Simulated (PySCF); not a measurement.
The gradient vanishes at this geometry of HfOF2.

```xyz
4

Hf    -0.0478     0.0005     0.0000
O      1.7124     0.0019     0.0000
F     -0.8700     1.7641     0.0000
F     -0.8678    -1.7651     0.0000
```
Charge 0, spin multiplicity 1.

Question: Minimum or saddle, according to PBE0-D3(BJ)/def2-SVP with def2 ECPs, restricted, density fitting as run in PySCF 2.14.0?

Answer: First-order saddle, 97i cm⁻¹. Harmonic wavenumbers (cm⁻¹): 97i, 160, 229, 636, 647, 945. The lowest imaginary mode moves mainly O2, F3, F4. Stepping along it and relaxing lowers the energy by 10.51 kJ/mol: the bonds are kept, in a shape that is pyramidal, angles summing to 334° (that point against this one: sorted bond angles differing by up to 14°), and the point group is then Cs (minimum). Grid noise in these wavenumbers is a few cm⁻¹. Spin–orbit coupling is left out, which matters for heavy atoms.
